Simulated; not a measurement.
All-electron atom: the fermium ion Fm9+ in [Rn] 5f5.

Method: scalar-relativistic Kohn-Sham, Slater X-alpha with alpha = 0.633, spin-polarised, spherical densities, finite nucleus; open shells are filled with parallel spins first (spin-orbit coupling, left out, can overturn this in heavy ions); Fermi nuclear charge, rms radius 5.89 fm (estimated from 0.836 A^(1/3) + 0.57 fm); computed with a radial shooting solver on a logarithmic mesh with Libxc functionals.

Energy parts (eV):
| part | energy |
|---|---|
| total | -942004.58 |
| kinetic | 1150974.26 |
| electron-nucleus | -2411519.48 |
| Hartree | 331889.82 |
| exchange | -13349.18 |

Orbitals (lengths in bohr, moments of r in powers of bohr; <r^-3> diverges for s and p1/2):
| orbital | occ. | eigenvalue (eV) | <r^-3> | <1/r> | <r> | <r^2> |
|---|---|---|---|---|---|---|
| 1s down | 1 | -142550.6 | - | 143.6 | 0.01201 | 0.0002053 |
| 1s up | 1 | -142550.6 | - | 143.6 | 0.01201 | 0.0002053 |
| 2s up | 1 | -27666.39 | - | 33.91 | 0.05037 | 0.003032 |
| 2s down | 1 | -27666.33 | - | 33.91 | 0.05037 | 0.003032 |
| 2p up | 3 | -22280.50 | 68200 | 26.90 | 0.04814 | 0.002848 |
| 2p down | 3 | -22280.45 | 68200 | 26.90 | 0.04814 | 0.002848 |
| 3s up | 1 | -7283.360 | - | 12.38 | 0.1303 | 0.01947 |
| 3s down | 1 | -7282.427 | - | 12.38 | 0.1303 | 0.01947 |
| 3p up | 3 | -5816.670 | 17090 | 10.45 | 0.1365 | 0.02165 |
| 3p down | 3 | -5815.689 | 17090 | 10.45 | 0.1365 | 0.02164 |
| 3d up | 5 | -4701.162 | 1747 | 9.586 | 0.1247 | 0.01817 |
| 3d down | 5 | -4700.358 | 1747 | 9.587 | 0.1247 | 0.01817 |
| 4s up | 1 | -2056.105 | - | 5.433 | 0.2797 | 0.08826 |
| 4s down | 1 | -2055.417 | - | 5.433 | 0.2797 | 0.08826 |
| 4p up | 3 | -1578.450 | 4700 | 4.662 | 0.3051 | 0.1056 |
| 4p down | 3 | -1577.800 | 4699 | 4.663 | 0.3050 | 0.1056 |
| 4d up | 5 | -1154.033 | 445.0 | 4.206 | 0.3152 | 0.1141 |
| 4d down | 5 | -1153.309 | 445.0 | 4.206 | 0.3151 | 0.1141 |
| 4f up | 7 | -725.0190 | 102.7 | 3.869 | 0.3047 | 0.1078 |
| 4f down | 7 | -724.0222 | 102.8 | 3.870 | 0.3046 | 0.1077 |
| 5s up | 1 | -593.3636 | - | 2.529 | 0.5647 | 0.3563 |
| 5s down | 1 | -590.3184 | - | 2.536 | 0.5637 | 0.3550 |
| 5p up | 3 | -438.2680 | 1245 | 2.158 | 0.6377 | 0.4558 |
| 5p down | 3 | -434.5777 | 1253 | 2.164 | 0.6365 | 0.4543 |
| 5d up | 5 | -290.2185 | 102.1 | 1.839 | 0.7252 | 0.5946 |
| 5d down | 5 | -286.1422 | 102.7 | 1.842 | 0.7245 | 0.5937 |
| 6s up | 1 | -195.8182 | - | 1.183 | 1.140 | 1.441 |
| 6s down | 1 | -192.6003 | - | 1.173 | 1.147 | 1.459 |
| 6p up | 3 | -150.2027 | 292.4 | 0.9893 | 1.331 | 1.967 |
| 5f up | 5 | -150.0776 | 16.03 | 1.430 | 0.9016 | 0.9382 |
| 6p down | 3 | -147.8390 | 283.6 | 0.9777 | 1.343 | 2.001 |
| 5f down | 0 | -146.0689 | 15.94 | 1.425 | 0.9068 | 0.9511 |

The highest occupied level is 6p down at -147.84 eV. Summed over all electrons, <r^2> = 32.71 bohr^2, which gives a Langevin (diamagnetic) susceptibility term of -25.9 x 10^-6 cm^3/mol. The electron density at the nucleus is 1.361e+07 e/bohr^3 (large components only). The spin density at the nucleus is -27.46 e/bohr^3 (1s 0.04, 2s -6.71, 3s -28.15, 4s 18.73, 5s -99.70, 6s 88.34).

Time and hardware: the run behind this took 0.6 s of wall time on one thread (processor not recorded).
